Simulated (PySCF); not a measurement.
Work out the structure from these simulated measurements.

Elements present: Br, C, H and S. Monoisotopic mass: 161.9139 u.

- Dipole: 1.47 D [PBE0/pcSseg-1]
- 1H NMR: chemical shifts (computed TMS as zero) by class: 7.11 (1 H), 7.07 (1 H), 7.05 (1 H) ppm [GIAO PBE0/pcSseg-1]
- 13C NMR: chemical shifts (computed TMS as zero) by class: 138.9 (1 C), 135.6 (1 C), 134.4 (1 C), 131.7 (1 C) ppm [GIAO PBE0/pcSseg-1]
- NMR, other nuclei: isotropic shieldings of nuclei other than C and H, by class: 244 (1 S), 2113 (1 Br) ppm [GIAO PBE0/pcSseg-1]
- Rotational structure: rotational constants A, B, C: 5.391, 1.140, 0.941 GHz [PBE0-D3(BJ)/def2-SVP]

The electronic properties come from PySCF, for the isolated species, density fitting. Levels stand in brackets. Isolated species at its PBE0-D3(BJ)/def2-SVP geometry, gas phase. Relativistic effects, spin–orbit coupling among them, are left out although an element past zinc is present. Each NMR value is the plain mean over a class of atoms that symmetry, rotation or inversion makes alike.

Problem. Which formula fits the mass and the elements?

Solution. C4H3BrS (calculated 161.9139). No other formula that holds each of these elements comes within 0.0003 u with a fitting electron parity and a possible valence count.

Problem. Give a SMILES that accounts for the data.

Solution. Numbering: `[Br:1][c:2]1[cH:3][cH:4][cH:5][s:6]1`. Its formula, C4H3BrS, gives 3 degrees of unsaturation: 1 ring and 2 π bonds in the structure found (Kekulé form). 4 carbons fall into 4 classes; from least to most shielded: aromatic C–Br carbon [C2] (138.9 ppm), aromatic CH carbon [C3] (135.6 ppm), aromatic CH next to a ring sulfur [C5] (134.4 ppm), aromatic CH carbon [C4] (131.7 ppm). Hydrogen classes from least to most shielded: 1 H on an aromatic CH carbon, C3 (7.11 ppm), 1 H on an aromatic CH next to a ring sulfur, C5 (7.07 ppm), 1 H on an aromatic CH carbon, C4 (7.05 ppm). The other shieldings belong to: 244 ppm, thiophene-type sulfur [S6]; 2113 ppm, aryl bromine [Br1]. The optimised geometry has point group Cs and is an asymmetric top. Structure: 2-bromothiophene (`Brc1cccs1`). Computed isomers that give other values at the same levels: `Brc1ccsc1` (rotational constant A: 7.102 GHz; this holds for the one conformer computed). The assignments are read from this structure; whether some other isomer fits the data as well wasn't checked. NMR values of atoms bound to Br lack the spin–orbit term that these neighbours bring.

Wall times with 9 atoms in the input: PBE0/pcSseg-1 NMR shielding, 11 s; PBE0-D3(BJ)/def2-SVP geometry optimisation (2 runs), 36 to 41 s each. They ran on one thread of Intel Xeon at 2.3 GHz (where recorded). The times give a sense of scale, and aren't a controlled comparison. Some hosts were shared with other jobs, which can slow a run.
